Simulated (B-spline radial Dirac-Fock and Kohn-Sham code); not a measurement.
# Ionisation of each subshell: Bk⁷³⁺

System: Bk⁷³⁺, configuration [Ar] 3d6; nuclear rms radius 5.8153 fm (A = 247).

These are calculated numbers from a radial finite-basis atomic code; the model is Dirac-Fock ΔSCF + Breit + QED. Electron correlation is not included. Energies are counted from the vacuum level.

All terms are in eV, carry their sign (relaxation lowers the binding energy) and add up to the binding energy; ⟨r⟩ is the mean radius of the orbital in the initial state.

```tsv
subshell	−ε (Koopmans)	relaxation	Breit	self-energy	vacuum polarisation	binding energy	⟨r⟩ (bohr)
K (1s)	138228.4	-53.68	-576.58	-425.66	115.17	137287.7	0.013
L1 (2s)	30978.0	-16.46	-74.65	-73.22	19.25	30832.9	0.052
L2 (2p1/2)	30129.9	-21.13	-121.89	-8.88	2.83	29980.8	0.042
L3 (2p3/2)	25078.8	-15.83	-61.72	-7.27	-0.47	24993.5	0.052
M1 (3s)	11641.8	-2.43	-17.69	-18.66	4.91	11607.9	0.131
M2 (3p1/2)	11279.2	-3.11	-28.60	-3.01	0.85	11245.3	0.122
M3 (3p3/2)	9990.9	-2.16	-14.24	-2.40	-0.12	9971.9	0.140
M4,5 (3d)	9355.2	-2.99	-9.90	0.34	-0.14	9342.5	0.124
```

For the deepest level, K (1s), the Breit terms make up -0.420 % of the binding energy, QED -0.226 % and orbital relaxation -0.039 %.

Going to the tabulated ground configuration of the next ion removes an electron from M4,5 (3d), computed at 9342.5 eV. NIST lists 9240 ± 90 eV as the ionisation energy of this species (theoretical), -102.49 eV from the computed value. Where a p, d or f shell is open in either ion the computed value averages over both j values and all terms, while the table refers to the lowest levels; that difference holds spin-orbit splitting (largest in heavy or highly charged ions), term energies where several electrons share open shells, and correlation, and it can reach 10 % or more.
